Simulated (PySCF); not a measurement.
Compound: ZrCpH3, C₅H₈Zr (singlet state).
Geometry (PBE0-D3(BJ)/def2-SVP, Å), atoms numbered from 1 in this order:
```
atom  x, y, z in Å
Zr1   -0.0187   -0.0012   -1.4323
C2    -1.1907   -0.0862    0.7448
C3    -0.4430    1.1169    0.7437
C4     0.9290    0.7669    0.7135
C5     1.0265   -0.6459    0.7104
C6    -0.2871   -1.1762    0.7339
H7    -2.2782   -0.1616    0.7290
H8    -0.8487    2.1262    0.7578
H9     1.7676    1.4620    0.6769
H10    1.9529   -1.2178    0.6783
H11   -0.5576   -2.2304    0.7345
H12    1.7696   -0.0084   -1.9621
H13   -0.9127    1.5699   -1.8814
H14   -0.9285   -1.5580   -1.9039
```

NICS is the negative of the GIAO shielding at a point without a nucleus: at the ring centre (0) and 1 Å above and below it (1); zz is the component along the ring normal. Level: GIAO B3LYP/pcSseg-1 (def2-TZVP on Zr) (PySCF, non-relativistic apart from core potentials, gas phase) on the PBE0-D3(BJ)/def2-SVP geometry, one conformer. Atoms past krypton carry core potentials. Spin–orbit coupling is left out although an atom past zinc is present.

Ring bond lengths (Å): C2–C3 1.416, C3–C4 1.416, C4–C5 1.416, C5–C6 1.417, C6–C2 1.416.

**Question.** What do the NICS probes read (ppm)?

**Answer.** 
```tsv
ring	type	NICS(0)	NICS(1), two faces	NICS(1)zz, two faces	rms pucker (Å)	centre to ring atoms, mean (Å)
C2–C3–C4–C5–C6	5-membered carbocycle	-20.7	-12.1 / -21.5	-25.1 / 26.6	0.00	1.20
```

**Question.** What can be read from them?

**Answer.** 
- C2–C3–C4–C5–C6: mean NICS(1)zz 0.8 ppm, near zero. C2, C3, C4, C5, C6 have four or more neighbours; no verdict on aromaticity is drawn. The two faces differ by 51.7 ppm, so no symmetry operation interchanges them.

**Question.** How do the values depend on the level or the medium?

**Answer.** 
```csv
level,"NICS(0), C2–C3–C4–C5–C6","mean NICS(1)zz, C2–C3–C4–C5–C6"
"B3LYP/pcSseg-1 (def2-TZVP on Zr), gas",-20.7,0.8
"PBE0/pcSseg-1 (def2-TZVP on Zr), gas",-21.0,0.0
```

The geometry is the same throughout.

Wall-clock times with 14 atoms in the input: B3LYP/pcSseg-1 Zr:def2-TZVP NMR shielding, 16 s; PBE0/pcSseg-1 Zr:def2-TZVP NMR shielding, 22 s. They ran on one thread of Intel Xeon 6975P-C. This isn't a like-for-like benchmark. The hosts were shared with other jobs, which can slow a run.
